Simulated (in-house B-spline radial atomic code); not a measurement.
Hs⁷⁺: [Rn] 5f14 6d1

All numbers are computed (Dirac-Kohn-Sham PBE0, spherical fractional occupations; Fermi nucleus of rms radius 5.96664 fm) with an all-electron radial atomic-structure program (B-spline basis), not measured.

Effective charges: Z_r = [3n² - l(l+1)]/(2<r>) from the radius, Z_e = n√(-2ε) from the energy, and Slater's rules. Values are occupation-weighted means over j. An effective charge above Z reflects the relativistic contraction of the inner shells.

```
shell  electrons   ε (eV)  <r> (bohr)     Z_r     Z_e  Slater
   1s          2  -173820     0.01052  142.58  113.03  107.70
   2s          2   -34819     0.04319  138.93  101.18  103.85
   2p          6   -27958     0.04233  118.13   90.66  103.85
   3s          2  -9317.7      0.1139  118.56   78.51   96.75
   3p          6  -7437.2      0.1207  103.58   70.14   96.75
   3d         10  -5776.3      0.1133   92.69   61.81   86.85
   4s          2  -2677.4      0.2446   98.10   56.11   80.25
   4p          6  -2054.8      0.2681   85.78   49.16   80.25
   4d         10  -1445.4      0.2808   74.80   41.23   68.85
   4f         14  -928.08      0.2683   67.08   33.04   57.45
   5s          2   -735.2       0.489   76.68   36.75   50.35
   5p          6  -526.87      0.5547   65.80   31.11   50.35
   5d         10  -313.56      0.6385   54.03   24.00   36.85
   6s          2   -195.9       1.019   53.01   22.77   18.35
   6p          6  -139.04       1.225   43.28   19.18   18.35
   5f         14  -134.22      0.7926   39.74   15.70   25.45
   6d          1  -81.691       1.612   31.63   14.70    8.00
```

The least bound orbital is 6d5/2 at -80.4 eV, and it is also the most diffuse (<r> = 1.638 bohr).

Spin-orbit splittings of the orbital energies (j = l + 1/2 above j = l - 1/2 when positive): 2p 8834 eV, 3p 2122 eV, 3d 378.5 eV, 4p 596.9 eV, 4d 100.2 eV, 4f 28.93 eV, 5p 165 eV, 5d 23.98 eV, 6p 33.58 eV, 5f 4.603 eV, 6d 3.235 eV.

For the 1s electron the small component carries 18.8 % of the norm, the zero-frequency Breit interaction raises the level by 915.4 eV, self-energy by 703.2 eV, and vacuum polarisation lowers it by 229.9 eV.

Caution: exact exchange at fractional occupations of open shells leaves self-interaction of up to several eV.

Cost: the calculation behind this took 2.5 s of wall time on one thread (processor not recorded).
